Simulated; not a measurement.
Calculated with an electronic-structure code (gas phase, PBE0-D4/def2-TZVP geometries, no zero-point term in ΔE). CCSD(T)/CBS adds triple-zeta CCSD(T) − MP2 to the extrapolated MP2 energy (def2 sets, frozen cores). DFT in def2-TZVPP. B3LYP here is the variant with VWN-RPA as its local correlation; programs differ in this. One conformer a species, not always the lowest.

`CN(C)[Si](O)(O)O` + `C=[CH][AlH][OH]` → `CN(C)[SiH](O)O` + `C=[CH][Al]([OH])[OH]`  (redistribution)

```tsv
level	ΔE (kcal/mol)	difference from CCSD(T)/CBS
PBE-D4	-6.4	-0.1
r2SCAN-D4	-6.0	0.3
PBE0-D4	-5.5	0.8
B3LYP-D4	-6.1	0.2
ωB97X-V	-5.4	0.9
ωB97M-V	-5.4	0.9
B2PLYP	-6.9	-0.6
PBE0	-6.0	0.3
HF/def2-TZVPP	-4.6	1.7
MP2/def2-TZVPP	-6.8	-0.5
SCS-MP2/def2-TZVPP	-6.7	-0.4
CCSD(T)/def2-TZVPP	-6.1	0.2
HF/def2-QZVPP	-4.7	1.6
MP2/def2-QZVPP	-6.9	-0.6
HF/CBS(def2)	-4.7	1.6
MP2/CBS(def2)	-7.0	-0.7
CCSD(T)/CBS	-6.3	0
```

Largest T1 diagnostic among the species: 0.013.

In def2-TZVPP, CCSD(T) changes the Hartree–Fock value by −1.4 kcal/mol (the triples alone add −0.1 kcal/mol) and MP2 changes it by −2.1 kcal/mol. The D4 term adds +1.0 kcal/mol with B3LYP and +0.5 kcal/mol with PBE0; it sums over pairs of atoms, weighted by their polarisabilities, and B3LYP, whose exchange is more repulsive, gets the larger term. From PBE to PBE0 (25 % exact exchange), in def2-TZVPP and without D4, ΔE moves by +1.0 kcal/mol.

CCSD(T)/CBS has its own doubt, a few kJ/mol and more with outer-core shells, so smaller differences from it don't rank the levels.

Wall-clock times of runs on species here (9 to 16 atoms): PBE-D4/def2-TZVPP single point (4 runs), 2.2 to 11 s each on 2 to 4 threads, plus one NVIDIA H100 GPU for 2 of the runs; PBE0-D4/def2-TZVP vibrational analysis (2 runs), 3.2 to 6.6 min each on 2 threads, plus one NVIDIA H100 GPU for one of the runs. They ran on various AMD EPYC and Arm Neoverse processors. The hosts and some GPUs were shared, and the program was a development build.
